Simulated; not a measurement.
Reactions of C3H4F4O (`FCC(F)OC(F)F`).

Isolated molecules relaxed with PBE0-D4/def2-TZVP; ΔE leaves out vibrations. CCSD(T)/CBS is the MP2 limit (def2-TZVPP, def2-QZVPP) plus CCSD(T) − MP2 in def2-TZVPP, frozen cores. This one scheme is used for every species. Functionals use def2-TZVPP. B3LYP here is the variant with VWN-RPA as its local correlation; programs differ in this. For Ge outer-core shells are correlated without core-valence functions, which leaves a few kJ/mol of doubt a bond. Scalar relativity is left out up to krypton. Each species was taken in one conformer, which may not be the lowest. Close contacts that the SMILES don't draw, and that count in the energies: O···B 1.68 Å in `BCO`.

| reaction | B3LYP-D4 (eV) | CCSD(T)/CBS(def2) (eV) |
| --- | --- | --- |
| `FCC(F)OC(F)F` + `C#CCO` → `C#CCOCF` + `FCOC(F)F` | 0.10 | 0.16 |
| `FCC(F)OC(F)F` + `OBF` → `FBOCF` + `FCOC(F)F` | 0.35 | 0.42 |
| `FCC(F)OC(F)F` + H₂ → `CC(F)OC(F)F` + H–F | -1.15 | -1.28 |
| `FCC(F)OC(F)F` + H₂ → `FCOC(F)CF` + H–F | -0.52 | -0.62 |
| `FCC(F)OC(F)F` + `BCO` → `BCOC(F)F` + `OC(F)CF` | -0.24 | -0.16 |
| `FCC(F)OC(F)F` + HCl → `FCC(F)Cl` + `OC(F)F` | -0.01 | 0.00 |
| `FCC(F)OC(F)F` + `[OH][GeH3]` → `FC(F)[O][GeH3]` + `OC(F)CF` | -0.30 | -0.26 |
| `FCC(F)OC(F)F` + H₂ → `FCCOC(F)F` + H–F | -0.67 | -0.76 |

Largest T1 diagnostic: 0.013, for `OBF`.

Wall times of runs on species here: CCSD(T)/def2-TZVPP single point (19 runs), 0.1 s to 13 min each. They ran on 2 to 4 threads of various AMD EPYC, Arm Neoverse and Intel Xeon processors (where recorded), plus one NVIDIA H100 GPU for one of the runs. Some shared hosts and GPUs; development build.
